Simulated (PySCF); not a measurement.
Mean polarisability (bohr³) of eight compounds of closed-shell metals: PBE beside r2SCAN, computed with PySCF for isolated molecules in the bases named; differences from unrounded values. The eight are the first of their class met in an unordered collection, after screening for sound electronic states; none was chosen by its value. Each molecule has one DFT geometry for both levels.

```tsv
molecule	basis	r2SCAN	PBE	difference
Al(F)(Br)(Me) (CH3AlBrF), SMILES [CH3][Al]([F])[Br]	def2-TZVP	54.7	56.9	2.2
Mg(OMe)(SeH) (CH4MgOSe), SMILES [Mg]([O]C)[SeH]	def2-TZVP	69.9	73.4	3.5
Al(Me)2(OH)(OH2) (C₂H₉AlO₂), SMILES O.[CH3][Al]([CH3])[OH] (of its parts, which are bonded in the computed structure), neutral, multiplicity 1	def2-TZVP	61.3	63.7	2.4
Mg(iPr)(OH) (C3H8MgO), SMILES C[CH](C)[Mg][OH]	def2-TZVP	69.6	72.9	3.3
Zn(Br)(OSiH3) (BrH3OSiZn), SMILES [O]([Zn][Br])[SiH3]	def2-TZVP	71.3	74.4	3.1
Al(vinyl)(OH)2 (C2H5AlO2), SMILES C=[CH][Al]([OH])[OH]	def2-TZVP	53.9	55.8	1.9
Mg(Me)(Et) (C3H8Mg), SMILES C[CH2][Mg][CH3]	def2-TZVP	69.2	72.0	2.7
Ga(OH)(SiH3)2 (GaH7OSi2), SMILES [SiH3][Ga]([OH])[SiH3]	def2-TZVP	98.8	102.3	3.6
```

PBE lies below r2SCAN in 0 and above it in 8 of the eight; the mean signed difference is 2.8 and the largest 3.6 bohr³.
